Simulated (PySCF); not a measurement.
**At⁺: excitation energy**

At⁺ [Xe] 4f14 5d10 6s2 6p4 (3P) → At⁺ [Xe] 4f14 5d10 6s2 6p3 7s1 (5S), as a difference of total energies. All numbers are calculated (PySCF 2.14, a scalar-relativistic core potential, in aug-cc-pVQZ-PP with ECP60MDF). Correlated levels: valence: 5s2 5p6 5d10 frozen. The calculations carry no spin-orbit coupling.

```csv
method,excitation energy (cm⁻¹)
UHF,64165
MP2 (valence),66947
SCS-MP2 (valence),68878
CCSD (valence),67883
CCSD(T) (valence),67887
```

Spin-orbit coupling is strong in these open shells (close to jj coupling). The scalar numbers leave it out and a first-order estimate fails, so it can dominate the gap to the real levels.

The promoted electron is Rydberg-like, and one or two diffuse shells describe it only roughly, which tends to raise the upper state.
